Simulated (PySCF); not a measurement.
C5H5Ga, neutral, multiplicity 1. Atoms are numbered in the order given.

```xyz
11

Ga     0.0000     0.0000    -1.1719
C      0.7115    -0.9794     1.0358
C     -0.7115    -0.9794     1.0358
C     -1.1513     0.3741     1.0358
C      0.0000     1.2105     1.0358
C      1.1513     0.3741     1.0358
H      1.3527    -1.8619     1.0507
H     -1.3527    -1.8619     1.0507
H     -2.1888     0.7112     1.0507
H      0.0000     2.3014     1.0507
H      2.1888     0.7112     1.0507
```
Charge 0, spin multiplicity 1.

The structure is a stationary point at ωB97X-D3(BJ)/def2-SVP. The isomer is the one that the SMILES or the coordinates give; other isomers of the formula were not compared.

Level of theory: PySCF 2.14.0 with TDA-CAM-B3LYP/def2-SVPD.

Vertical excitations; the highest root listed may be one member of a degenerate set. Isolated molecule, no solvent. State labels are in the subgroup Cs.

Computed lowest excited states:
```json
[
 {"state": "S1", "symmetry": "A\"", "energy (eV)": "5.28", "λ (nm)": "235", "f": "0.000", "main pairs": "HOMO→LUMO+1 49 %, HOMO−1→LUMO 49 %"},
 {"state": "S2", "symmetry": "A\"", "energy (eV)": "5.34", "λ (nm)": "232", "f": "0.000", "main pairs": "HOMO−1→LUMO, HOMO→LUMO+1 (degenerate set)"},
 {"state": "S3", "symmetry": "A'", "energy (eV)": "5.34", "λ (nm)": "232", "f": "0.000", "main pairs": "HOMO→LUMO, HOMO−1→LUMO+1 (degenerate set)"},
 {"state": "S4", "symmetry": "A\"", "energy (eV)": "6.06", "λ (nm)": "205", "f": "0.064", "main pairs": "HOMO−1→LUMO+2, HOMO−2→LUMO+1, HOMO−1→LUMO+3 (degenerate set)"},
 {"state": "S5", "symmetry": "A'", "energy (eV)": "6.06", "λ (nm)": "205", "f": "0.064", "main pairs": "HOMO→LUMO+2, HOMO−2→LUMO, HOMO→LUMO+3 (degenerate set)"},
 {"state": "S6", "symmetry": "A'", "energy (eV)": "6.27", "λ (nm)": "198", "f": "0.143", "main pairs": "HOMO−1→LUMO+1 40 %, HOMO→LUMO 40 %, HOMO−2→LUMO+2 10 %"},
 {"state": "S7", "symmetry": "A'", "energy (eV)": "6.37", "λ (nm)": "195", "f": "0.014", "main pairs": "HOMO−2→LUMO, HOMO→LUMO+2 (degenerate set)"},
 {"state": "S8", "symmetry": "A\"", "energy (eV)": "6.37", "λ (nm)": "195", "f": "0.014", "main pairs": "HOMO−2→LUMO+1, HOMO−1→LUMO+2 (degenerate set)"},
 {"state": "S9", "symmetry": "A'", "energy (eV)": "6.76", "λ (nm)": "183", "f": "0.004", "main pairs": "HOMO→LUMO+3 (degenerate set)"},
 {"state": "S10", "symmetry": "A\"", "energy (eV)": "6.76", "λ (nm)": "183", "f": "0.004", "main pairs": "HOMO−1→LUMO+3 (degenerate set)"},
 {"state": "T1", "symmetry": "A'", "energy (eV)": "4.72", "λ (nm)": "263", "f": "0", "main pairs": "HOMO−2→LUMO (degenerate set)"},
 {"state": "T2", "symmetry": "A\"", "energy (eV)": "4.72", "λ (nm)": "263", "f": "0", "main pairs": "HOMO−2→LUMO+1 (degenerate set)"},
 {"state": "T3", "symmetry": "A'", "energy (eV)": "4.87", "λ (nm)": "254", "f": "0", "main pairs": "HOMO→LUMO 48 %, HOMO−1→LUMO+1 48 %"},
 {"state": "T4", "symmetry": "A'", "energy (eV)": "4.95", "λ (nm)": "250", "f": "0", "main pairs": "HOMO−1→LUMO+1 41 %, HOMO→LUMO 41 %"}
]
```
Triplets are in the Tamm–Dancoff approximation.
